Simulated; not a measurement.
`B[CH2][GeH2][CH3]` + `[SiH3]P` → `[CH3][GeH2][SiH2]P` + `BC`  (formal exchange of groups at a Ge–C bond)

Calculated with an electronic-structure code (gas phase, PBE0-D4/def2-TZVP geometries, no zero-point term in ΔE). CCSD(T)/CBS adds triple-zeta CCSD(T) − MP2 to the extrapolated MP2 energy (def2 sets, frozen cores). This one scheme is used for every species. Functionals use def2-TZVPP. For Ge outer-core shells are correlated without core-valence functions, which leaves a few kJ/mol of doubt a bond. Scalar relativity is left out up to krypton. One conformer a species, not always the lowest.

`B[CH2][GeH2][CH3]`:

Cartesian coordinates in Å:
```
B 0.992 -1.676 0.613
C -0.185 -1.361 -0.300
Ge -0.543 0.443 0.510
C -0.171 1.822 -0.816
H 2.094 -1.287 0.340
H 0.823 -2.231 1.662
H 0.024 -1.155 -1.350
H -1.099 -1.939 -0.175
H 0.358 0.657 1.747
H -2.006 0.470 0.987
H -0.824 1.699 -1.681
H -0.330 2.814 -0.391
H 0.867 1.744 -1.145
```

`[SiH3]P`:

Z-matrix (Å, degrees):
```
Si
P 1 2.255
H 1 1.487 2 113.9
H 1 1.486 2 108.0 3 -121.2
H 1 1.486 2 108.0 3 121.2
H 2 1.421 1 93.8 3 -46.7
H 2 1.421 1 93.8 3 47.0
```

`[CH3][GeH2][SiH2]P`:

```xyz
13

C    -1.792    0.844   -0.538
Ge   -0.453   -0.390   -1.263
Si    1.101   -1.027    0.426
P     2.099    0.838    1.222
H    -2.327    0.377    0.290
H    -1.312    1.753   -0.176
H    -2.512    1.114   -1.311
H     0.297    0.287   -2.426
H    -1.154   -1.645   -1.822
H     0.401   -1.800    1.490
H     2.168   -1.893   -0.146
H     2.571    0.223    2.413
H     0.912    1.317    1.841
```

`BC`:

Cartesian coordinates in Å:
```
B -0.275 -0.635 -0.542
C 0.149 0.528 0.388
H -1.007 -1.500 -0.152
H 0.173 -0.732 -1.650
H -0.558 0.767 1.185
H 1.049 0.135 0.894
H 0.470 1.438 -0.122
```

```csv
species,PBE energy (Eh)
`B[CH2][GeH2][CH3]`,-2183.01593
`[SiH3]P`,-633.54056
`[CH3][GeH2][SiH2]P`,-2750.71506
`BC`,-65.84762
```

Q: Work out ΔE.

A: ΔE = (-2750.71506) + (-65.84762) − (-2183.01593) − (-633.54056) = -0.00619 Eh = -3.9 kcal/mol. CCSD(T)/CBS gives -2.3 kcal/mol.

Largest T1 diagnostic among the species: 0.013.

In def2-TZVPP, CCSD(T) changes the Hartree–Fock value by +1.8 kcal/mol (the triples alone add +0.3 kcal/mol) and MP2 changes it by +2.7 kcal/mol.

Wall times of runs on species here (7 to 13 atoms): PBE0-D4/def2-TZVPP single point (4 runs), 1.3 to 23 s each on 2 to 4 threads; PBE0-D4/def2-TZVP relaxation (4 runs), 12 s to 2 min each on 2 to 4 threads; PBE0-D4/def2-TZVP vibrational analysis (2 runs), 38 to 87 s each on 2 threads; CCSD(T)/def2-TZVPP single point (4 runs), 7 s to 13 min each on 2 to 4 threads. They ran on AMD EPYC or Arm Neoverse V2 (where recorded). Some hosts were shared with other jobs. The program was a development build.
